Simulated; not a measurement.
PBE against PBE0 for Al(Me)2(OSiH3) (SMILES [CH3][Al]([CH3])[O][SiH3]), multiplicity 1. Each level is taken at its own relaxed geometries (where no basis is named, def2-TZVP; DFT functionals carry a dispersion term only where D3 is named).

The structure compared is the lowest at PBE0 among those that both levels reach and that pass the checks made (modes over 15 cm⁻¹, clear bonding, no singlet with degenerate open orbitals and, where defined, T1 under 0.022 for singlets or 0.03 for open shells and <S²> within 0.1 of the pure value). Its geometry at PBE0:

```xyz
14

Al     0.1093     0.4950     0.2811
C      1.5572     1.6917    -0.2320
H      2.5264     1.1887    -0.1515
H      1.5983     2.5935     0.3840
H      1.4576     2.0031    -1.2767
C     -1.1137     0.8162     1.7630
H     -1.8108    -0.0098     1.9211
H     -1.7043     1.7228     1.5910
H     -0.5668     0.9804     2.6975
O     -0.0846    -0.9147    -0.6383
Si    -0.4136    -2.3048    -1.3992
H     -1.6191    -2.9598    -0.8184
H      0.7331    -3.2458    -1.2768
H     -0.6690    -2.0566    -2.8446
```
Charge 0, spin multiplicity 1.

```csv
quantity,PBE,PBE0,PBE − PBE0
C[O][Al]([CH3])[SiH3] (C1) above [CH3][Al]([CH3])[O][SiH3] (C1) (kcal/mol),41.9,44.5,-2.6
mean C–Al bond (Å),1.959,1.948,+0.011
mean C–H bond (Å),1.101,1.094,+0.007
mean O–Al bond (Å),1.713,1.694,+0.018
mean O–Si bond (Å),1.637,1.618,+0.018
mean Si–H bond (Å),1.498,1.489,+0.010
highest mode (cm⁻¹),3054,3133,-79
harmonic zero-point energy (kcal/mol),61.28,63.05,-1.77
```

Energy differences are electronic, without zero-point terms. The ab initio and DFT runs are restricted. Only some starts were tried; other isomers or loose complexes may lie lower. Modes are matched by rank, not by symmetry. 

PBE0 is itself an approximate functional, so these are differences between two approximations. Differences are taken before rounding.
Bonds are judged by distance (1.2 times the sum of covalent radii, 1.32 for bridging hydrogen, 1.5 where pieces are held stiffly; atoms across a flat four-ring of two O, N, S or halogen bridges, and doubly bridged s-block atoms, are not joined).
